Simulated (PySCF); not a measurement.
What settings do to a single point of [Yb(P5)]2+

The sound run of [Yb(P5)]2+ (singlet in the valence; each metal's 4f electrons, 13 of them, lie in its core potential, out of spins and levels) uses PySCF 2.14.0, RKS r2SCAN, Yb lcecp-1-SVP with ECP59, P def2-SVP; non-relativistic Hamiltonian with scalar-relativistic core potentials where named; density fitting; no spin-orbit coupling, grid (50, 194), threshold 1e-8 Eh and 55 cycles, at the relaxed geometry:

```xyz
6

Yb    0.0000    0.0000   -1.0255
P     1.8387    0.0000    1.1588
P     0.5682    1.7487    1.1588
P    -1.4876    1.0808    1.1588
P    -1.4875   -1.0808    1.1588
P     0.5682   -1.7487    1.1588
```

There Yb1 has a Mulliken charge of 1.31 e and the dipole about the centre of mass is 3.32 D. Each run below changes one thing and starts from free metal ions and neutral atoms unless it says otherwise; with 55 cycles, smearing, a level shift and second-order steps follow where DIIS fails, and their cycles count. Energy shifts count from the sound run. On f atoms grids over 110 angular points are at least (60, 302).

```json
{"change": "grid (10, 14)", "outcome": "converged", "cycles": "12", "energy shift (eV)": "0.95", "largest force component (eV/Å)": "8.77", "charge on Yb1 (e)": "1.47", "dipole about the centre of mass (D)": "3.79"}
{"change": "all coordinates × 1.12", "outcome": "converged", "cycles": "11", "energy shift (eV)": "2.29", "largest force component (eV/Å)": "2.85", "charge on Yb1 (e)": "1.24", "dipole about the centre of mass (D)": "4.07"}
{"change": "threshold 1e-06", "outcome": "converged", "cycles": "8", "energy shift (eV)": "0.0000", "largest force component (eV/Å)": "0.01", "charge on Yb1 (e)": "1.31", "dipole about the centre of mass (D)": "3.32"}
```

(1) How does the run with this change end: start from a density of up to 30 smeared cycles (not counted)?

Unsound on purpose, so not properties of the compound: grid (10, 14).

Forces carry noise of the integration grid, about 0.01 to 0.03 eV/Å.

No frequency check is given that shows the relaxed geometry to be a minimum. An lcecp potential fixes the number of 4f electrons, so in runs with it no electron can move into or out of that shell.

## Answers

(1) outcome converged, cycles 10, energy shift (eV) 0.0000, largest force component (eV/Å) 0.01, charge on Yb1 (e) 1.31, dipole about the centre of mass (D) 3.32.

Run times: 6 timed runs behind this (inputs of 6 atoms) took 6.6 to 45 s of wall time each (median 11 s), on 2 threads of Arm Neoverse V1. The hosts were shared, so the times are rough.
